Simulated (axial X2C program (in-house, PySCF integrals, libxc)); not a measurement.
# CPaO: the levels of the configuration f(δφ)0 s1 f(π)0

Calculated with an axial X2C code built on PySCF integrals: two-component X2C with atomic mean-field Coulomb and Gaunt terms, basis C dyall-v2z, Pa dyall-v2z, O dyall-v2z (cores contracted in-house). Orbitals come from Hartree–Fock averaged over the configuration Pa f(δφ)0 s1 f(π)0; CI then distributes these electrons over the f(δφ), s, f(π) shells of Pa.

C–Pa–O held linear, bonds 2.115 and 1.720 Å (the second held) (near the minimum of the configuration average).

Active spinors (ω > 0):

```json
{"shell": "f(δφ)", "ω": "3/2", "ε (eV)": "4.57", "character": "99% Pa f"}
{"shell": "f(δφ)", "ω": "5/2", "ε (eV)": "4.68", "character": "100% Pa f"}
{"shell": "f(δφ)", "ω": "7/2", "ε (eV)": "5.05", "character": "100% Pa f"}
{"shell": "f(δφ)", "ω": "5/2", "ε (eV)": "5.06", "character": "100% Pa f"}
{"shell": "s", "ω": "1/2", "ε (eV)": "-2.91", "character": "66% Pa s, 24% Pa d, 7% C p"}
{"shell": "f(π)", "ω": "3/2", "ε (eV)": "6.08", "character": "57% Pa f, 20% Pa d, 11% C p"}
{"shell": "f(π)", "ω": "1/2", "ε (eV)": "7.77", "character": "73% Pa f, 10% C p, 8% Pa p"}
```

Lowest levels of this model:

| Ω | energy (cm⁻¹) | g∥ | μ (D) | configuration |
| --- | --- | --- | --- | --- |
| 1/2 | 0 | 2.00 | 2.70 | 100% s1 |
| 5/2 | 26314 | 4.16 | 2.38 | 100% f(δφ)1 |
| 3/2 | 26792 | 2.02 | 2.31 | 100% f(δφ)1 |

g∥ is the magnitude of 2⟨Lz + ge Sz⟩ for the +Ω component. μ is positive if the O end is positive.

**Question.** From Ω and g∥ of the lowest level, whose 2⟨Lz + ge Sz⟩ is positive, find ⟨Sz⟩ and ⟨Lz⟩ (ge = 2.0023).

**Answer.** Ω = ⟨Lz⟩ + ⟨Sz⟩ = 1/2 and ⟨Lz⟩ + ge⟨Sz⟩ = 1.000, so ⟨Sz⟩ = 0.50 and ⟨Lz⟩ = 0.00.

Occupations of the active spinors in the lowest level by ω, shell by shell in order of energy: -7/2: 0.00; -5/2: 0.00 0.00; -3/2: 0.00 0.00; -1/2: 0.00 0.00; 1/2: 1.00 0.00; 3/2: 0.00 0.00; 5/2: 0.00 0.00; 7/2: 0.00. The leading determinant has weight 1.00 among 2.

This point took 2.5 s on 1 thread of Arm Neoverse V1, on a shared host.

Dynamic correlation is missing, so gaps between terms are too wide and other configurations may lie lower; the lowest level listed is that of this model, not necessarily the ground state. At most 6 roots were kept for each Ω > 0 (twice that for Ω = 0) within 3.5 eV of the lowest, so higher up levels can be missing between those listed; levels with Ω > 0 are doubly degenerate and listed once, Ω = 0 levels singly. Some active spinors are only partly of the character that their shell is named for, so the shell names and counts are nominal. States that fill the shells left empty in the average are placed too high. The molecule was held linear; bending was not examined.
